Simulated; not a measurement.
One change: `[OH][Mo]([OH])(=[S])=[S]` becomes `C[N](C)[Mo]([OH])(=[S])=[S]`.

PBE0-D4/def2-TZVP geometries, multiplicity 1. Each molecule was computed in one conformer, which needn't be the lowest.

Elements past krypton have def2 core potentials.

| property | `[OH][Mo]([OH])(=[S])=[S]` |
| --- | --- |
| size of the dipole moment (B3LYP/def2-TZVPP) / D | 1.85 |
| HOMO–LUMO gap (ωB97M-V/def2-TZVPP) / eV | 8.13 |
| HOMO–LUMO gap (PBE/def2-TZVPP) / eV | 2.46 |
| size of the dipole moment (PBE/def2-TZVPP) / D | 2.04 |
| HOMO energy (PBE0/def2-TZVPP) / eV | -7.32 |
| HOMO–LUMO gap (B3LYP/def2-TZVPP) / eV | 3.80 |

**Question.** Give the same properties after the change, and the shifts. (Estimate.)

**Answer.** Computed: 
| property | `C[N](C)[Mo]([OH])(=[S])=[S]` | shift |
| --- | --- | --- |
| size of the dipole moment (B3LYP/def2-TZVPP) / D | 3.91 | 2.06 |
| HOMO–LUMO gap (ωB97M-V/def2-TZVPP) / eV | 8.07 | -0.06 |
| HOMO–LUMO gap (PBE/def2-TZVPP) / eV | 2.39 | -0.07 |
| size of the dipole moment (PBE/def2-TZVPP) / D | 3.98 | 1.94 |
| HOMO energy (PBE0/def2-TZVPP) / eV | -7.01 | 0.31 |
| HOMO–LUMO gap (B3LYP/def2-TZVPP) / eV | 3.74 | -0.06 |

With PBE0 the HOMO rises by 0.31 eV and the LUMO rises by 0.25 eV, so the gap narrows by about 0.06 eV. PBE moves the HOMO by 0.31 eV and ωB97M-V by 0.27 eV. The zero-point energy changes by 179.9 kJ/mol with +21 modes. Dipoles are sizes alone; their direction can turn.

B3LYP here is the variant with VWN-RPA as its local correlation; programs differ in this.

Wall-clock times of runs on species here (7 to 14 atoms): PBE0-D4/def2-TZVPP single point (2 runs), 2.6 to 4.9 s each on 3 to 4 threads, plus one NVIDIA H100 GPU for one of the runs; PBE0-D4/def2-TZVP vibrational analysis (2 runs), 89 s to 4 min each on 3 to 4 threads, plus one NVIDIA H100 GPU for one of the runs. The processor was Arm Neoverse V2 (where recorded). Some hosts and some GPUs were shared, and the program was a development build.
